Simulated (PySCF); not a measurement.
# How the method moves the HOMO and LUMO of `CS[SiH2][SiH2]N`

Compound: CH9NSSi2.
Numbering: `[CH3:1][S:2][SiH2:3][SiH2:4][NH2:5]` (hydrogens: H6, H7, H8 on C1; H9, H10 on Si3; H11, H12 on Si4; H13, H14 on N5)

Structure used (PBE0-D3(BJ)/def2-SVP), in Å, numbered top down from 1:
```
atom  x, y, z in Å
C1    -3.1853   -0.2031    0.0016
S2    -1.6653   -0.9064    0.7180
Si3   -0.1742    0.2492   -0.3031
Si4    1.9145   -0.5423    0.4101
N5     3.1099    0.5616   -0.1958
H6    -3.2808    0.8659    0.2392
H7    -3.2167   -0.3454   -1.0881
H8    -4.0293   -0.7426    0.4530
H9    -0.3222    1.7089    0.0175
H10   -0.3274    0.1212   -1.7888
H11    1.8617   -0.7278    1.9015
H12    2.1896   -1.8843   -0.1877
H13    3.0257    1.5489    0.0196
H14    4.0856    0.2834   -0.2029
```

Basis pcSseg-1 throughout (PySCF), one geometry. Isolated species at its PBE0-D3(BJ)/def2-SVP geometry (one conformer only).

**Question.** How do the orbital energies, the gap and the dipole change with the method?

**Answer.** 
```tsv
method	kind	HOMO (eV)	LUMO (eV)	gap (eV)	μ (D)	SCF cycles
BLYP	GGA	-5.43	-0.94	4.49	1.69	14
B97-D	GGA	-5.59	-0.95	4.64	1.72	14
PBE	GGA	-5.61	-1.12	4.49	1.73	14
OPBE	GGA	-5.63	-0.92	4.71	1.78	14
LDA	LDA	-5.68	-1.36	4.32	1.78	14
KT2	GGA	-5.69	-1.28	4.41	1.69	14
KT3	GGA	-5.70	-1.12	4.58	1.68	14
BP86	GGA	-5.71	-1.17	4.54	1.74	13
B3LYP	global hybrid	-6.57	-0.46	6.12	1.73	12
B97-2	global hybrid	-6.60	-0.27	6.32	1.76	12
PBE0	global hybrid	-6.83	-0.30	6.53	1.78	12
mPW1PW91	global hybrid	-6.86	-0.28	6.58	1.78	12
BHandHLYP	global hybrid	-7.90	0.62	8.52	1.78	11
CAM-B3LYP	range-separated hybrid	-8.11	0.76	8.88	1.78	12
wB97X-D	range-separated hybrid	-8.69	1.43	10.13	1.85	12
LC-wPBE	range-separated hybrid	-9.53	1.87	11.40	1.87	13
HF	Hartree–Fock	-9.62	2.92	12.54	1.86	10
```

The HOMO spans 4.19 eV, from BLYP down to HF, and the gap runs from 4.32 eV (LDA) to 12.54 eV (HF). Over the methods BLYP (0 %), B97-D (0 %), PBE (0 %), OPBE (0 %), LDA (0 %), KT2 (0 %), KT3 (0 %), BP86 (0 %), B3LYP (20 %), B97-2 (21 %), PBE0 (25 %), mPW1PW91 (25 %), BHandHLYP (50 %), HF (100 %), a straight line through the gap against the share of exact exchange rises by 0.80 eV for each 10 % (correlation coefficient 0.999). The dipole ranges from 1.68 D (KT3) to 1.87 D (LC-wPBE). This basis has no diffuse functions.

Cost: 17 timed runs behind this (inputs of 14 atoms) took 7.8 to 26 s of wall time each (median 19 s), on one thread of Arm Neoverse V1. Of these: HF/pcSseg-1 NMR shielding, 7.8 s; B97-2/pcSseg-1 NMR shielding, 14 s; LDA/pcSseg-1 NMR shielding, 16 s; BLYP/pcSseg-1 NMR shielding, 19 s; KT3/pcSseg-1 NMR shielding, 20 s; LC-wPBE/pcSseg-1 NMR shielding, 26 s. This isn't a like-for-like benchmark. The hosts were shared with other jobs, which can slow a run.
